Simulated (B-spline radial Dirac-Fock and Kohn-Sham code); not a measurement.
Magnetic form factor of the 3d shell of Rn⁵⁹⁺

System: the Rn⁵⁹⁺ ion in the configuration [Ar] 3d9.

Input file task.json (cfg lists n, l and occupation; rrms is the nuclear radius in fm):

```json
{"items": [{
  "Z": 86,
  "q": 59,
  "cfg": [[1, 0, 2], [2, 0, 2], [2, 1, 6], [3, 0, 2], [3, 1, 6], [3, 2, 9]],
  "A": 222,
  "rrms": 5.6915,
  "do": ["scatter"],
  "s": [0.0, 0.03, 0.04, 0.05, 0.07, 0.08, 0.11, 0.14, 0.17, 0.22, 0.28, 0.35, 0.44, 0.56, 0.71, 0.89, 1.13, 1.43, 1.81, 2.29, 2.9, 3.68, 4.65],
  "pz": [0, 0.1, 0.2, 0.3, 0.4, 0.5, 0.6, 0.8, 1.0, 1.2, 1.4, 1.6, 1.8, 2.0, 2.5, 3.0, 4.0, 5.0, 7.0, 10.0, 15.0, 20.0, 30.0, 40.0, 60.0, 100.0],
  "hv_scatter": [8047.8, 10000, 20000, 30000, 50000, 100000, 500000, 1000000]
}]}
```

Run with: `python xray_run.py task.json out`

Model: Dirac-Fock densities. Program: a radial B-spline solver. ⟨j_K⟩ is the integral of the 3d radial density with the spherical Bessel function j_K(4πsr), s = sin θ/λ.

```
s (Å⁻¹)    ⟨j0⟩    ⟨j2⟩    ⟨j4⟩
      0  1.0000  0.0000  0.0000
   0.03  0.9998  0.0001  0.0000
   0.04  0.9997  0.0001  0.0000
   0.05  0.9996  0.0002  0.0000
   0.07  0.9991  0.0004  0.0000
   0.08  0.9989  0.0005  0.0000
   0.11  0.9978  0.0009  0.0000
   0.14  0.9965  0.0014  0.0000
   0.17  0.9948  0.0021  0.0000
   0.22  0.9914  0.0034  0.0000
   0.28  0.9861  0.0055  0.0000
   0.35  0.9783  0.0086  0.0000
   0.44  0.9660  0.0135  0.0001
   0.56  0.9455  0.0215  0.0002
   0.71  0.9139  0.0338  0.0005
   0.89  0.8681  0.0512  0.0012
   1.13  0.7961  0.0776  0.0029
   1.43  0.6941  0.1129  0.0067
```

Radial moments of the shell: ⟨r²⟩ = 0.02425, ⟨r⁴⟩ = 0.0009944, ⟨r⁶⟩ = 6.189e-05 in powers of bohr.

Values without a named source are computed, but for edge energies of neutral atoms, which are taken from tables.
